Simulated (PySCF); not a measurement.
**Gas-phase XPS of `CC(C)(C)[N+](=O)[O-]`, computed**

Species: C₄H₉NO₂.
Atom-mapped SMILES: `[CH3:1][C:2]([CH3:3])([CH3:4])[N+:5](=[O:6])[O-:7]`

Level of theory: delta-SCF UKS SCAN, pcX-2 on the ionised atom, pcseg-1 elsewhere, spin-free X2C (PySCF). These are vertical core ionisation energies against the vacuum level, from separate self-consistent calculations with and without the core hole.

**Question.** List the computed XPS lines with their assignment.

**Answer.** 
```json
{"atom(s)": "C1/C3/C4", "bonded to": "C and 3 H", "level": "C 1s", "binding energy (eV)": "291.17", "above the level's lowest (eV)": "0.00", "count": "3"}
{"atom(s)": "C2", "bonded to": "N and 3 C", "level": "C 1s", "binding energy (eV)": "292.30", "above the level's lowest (eV)": "+1.13", "count": "1"}
{"atom(s)": "N5", "bonded to": "2 O and C", "level": "N 1s", "binding energy (eV)": "411.37", "above the level's lowest (eV)": "0.00", "count": "1"}
{"atom(s)": "O6/O7", "bonded to": "N", "level": "O 1s", "binding energy (eV)": "538.74", "above the level's lowest (eV)": "0.00", "count": "2"}
```

Lowest listed C 1s: C1/C3/C4, bonded to C and 3 H. Highest, 1.13 eV above it: C2, bonded to N and 3 C. Summing the Pauling electronegativity differences to the bonded atoms, each weighted by its formal bond order, gives -1.05 for the lowest site and +0.49 for the highest.

**Question.** Give the binding energy of C 1s of C1/C3/C4 in hartree and in kJ/mol.

**Answer.** 291.17 eV = 10.7003 Eh = 28094 kJ/mol.

**Question.** What is the longest wavelength that can ionise C 1s of C1/C3/C4 vertically?

**Answer.** λ = hc/E = 12398.42 eV Å / 291.17 eV = 42.581 Å.

One atom of each set of topologically equivalent atoms was ionised and stands for the set; in this conformer not all members are related by symmetry, and their own values weren't computed. Geometry: PBE0-D3(BJ)/def2-SVP; no solvent, vibrations or thermal averaging.

Time: 36 s wall; peak memory 0.70 GiB. Hardware: one thread of an Intel Xeon 6975P-C, shared host.

The values belong to the conformer `[CH3:1][C:2]([CH3:3])([CH3:4])[N+:5](=[O:6])[O-:7]`: C1–C2–N5–O6 120°.
